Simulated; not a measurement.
Values are calculated unless marked as measured or tabulated.
Ac II, configuration [Rn] 7s2 (the NIST ground configuration).

Level of theory: scalar-relativistic Kohn-Sham, r2SCAN, spin-polarised, spherical densities, finite nucleus; meta-GGA in the generalised Kohn-Sham scheme; Fermi nuclear charge, rms radius 5.6697 fm (a radial shooting solver on a logarithmic mesh with Libxc functionals).

Energy parts (hartree):
| part | energy |
|---|---|
| total | -25694.3526 |
| kinetic | 29796.7806 |
| electron-nucleus | -64656.6181 |
| Hartree | 9610.4549 |
| exchange-correlation | -444.9700 |

Orbitals (lengths in bohr, moments of r in powers of bohr):
orbital,occ.,eigenvalue (hartree),<r^2>
1s,2,-3936.625,0.0002873
2s,2,-728.2662,0.004310
2p,6,-611.8175,0.003792
3s,2,-182.3313,0.02757
3p,6,-149.5929,0.02924
3d,10,-119.5934,0.02433
4s,2,-45.81415,0.1286
4p,6,-35.06468,0.1488
4d,10,-23.66986,0.1638
4f,14,-11.43185,0.1689
5s,2,-10.07332,0.5729
5p,6,-6.83497,0.7280
5d,10,-3.27079,1.051
6s,2,-1.79083,2.876
6p,6,-1.01883,4.312
7s,2,-0.34076,17.68

The highest occupied level is 7s at -9.273 eV. The electron density at the nucleus is 5.308e+06 e/bohr^3 (large components only). The density falls to 0.001 e/bohr^3 at r = 5.19 bohr.

Timing: the run behind this needed 0.37 s of wall time on one thread (processor not recorded).
